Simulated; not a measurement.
All-electron atom: Md58+ in [Kr] 4d7.

All-electron calculation, scalar-relativistic Kohn-Sham, r2SCAN, spin-polarised, spherical densities, finite nucleus; open shells are filled with parallel spins first (spin-orbit coupling, left out, can overturn this in heavy ions); meta-GGA in the generalised Kohn-Sham scheme; Fermi nuclear charge, rms radius 5.89 fm (estimated from 0.836 A^(1/3) + 0.57 fm). Program: a radial shooting solver on a logarithmic mesh with Libxc functionals.

Energy parts (eV):
part                       energy
total                  -898481.19
kinetic                1119478.88
electron-nucleus      -2177054.42
Hartree                 170709.66
exchange-correlation    -11615.31

Orbitals (lengths in bohr, moments of r in powers of bohr; r(max) is where P^2 peaks; r(90%) holds 90 % of the orbital's charge):
orbital	occ.	eigenvalue (eV)	r(max)	<r>	r(90%)
1s up	1	-149566.4	0.006774	0.01181	0.0221
1s down	1	-149566.4	0.006774	0.01181	0.0221
2s up	1	-31639.61	0.04152	0.04948	0.0777
2s down	1	-31632.36	0.04152	0.04947	0.0777
2p up	3	-25947.74	0.03659	0.04749	0.0779
2p down	3	-25941.37	0.03658	0.04748	0.0779
3s up	1	-10524.47	0.1179	0.1269	0.187
3s down	1	-10522.74	0.1179	0.1269	0.186
3p up	3	-8960.341	0.1229	0.1329	0.199
3p down	3	-8958.192	0.1229	0.1328	0.198
3d up	5	-7822.071	0.1009	0.1212	0.187
3d down	5	-7816.887	0.1009	0.1212	0.187
4s up	1	-4792.694	0.2528	0.2576	0.365
4s down	1	-4777.183	0.2527	0.2577	0.365
4p up	3	-4230.527	0.2702	0.2744	0.392
4p down	3	-4215.433	0.2703	0.2746	0.392
4d up	5	-3775.777	0.2666	0.2737	0.398
4d down	2	-3760.411	0.2666	0.2739	0.399
5s up	0	-2692.413	0.4560	0.4443	0.617
5s down	0	-2683.766	0.4568	0.4452	0.619
5p up	0	-2441.163	0.4887	0.4736	0.660
5p down	0	-2433.305	0.4897	0.4748	0.662

The highest occupied level is 4d down at -3760.4 eV. For comparison, the ionisation energy in NIST's Atomic Spectra Database is 3762 eV (theoretical). In exact Kohn-Sham theory the highest level is minus the ionisation energy, but local and semilocal functionals leave it too shallow, through self-interaction and a potential that decays too fast; potentials with the right tail come closer. The density falls to 0.001 e/bohr^3 at r = 0.78 bohr. Summed over all electrons, <r^2> = 1.616 bohr^2, which gives a Langevin (diamagnetic) susceptibility term of -1.28 x 10^-6 cm^3/mol. The electron density at the nucleus is 1.494e+07 e/bohr^3 (large components only).

The run behind this took 0.23 s of wall time on one thread (processor not recorded).
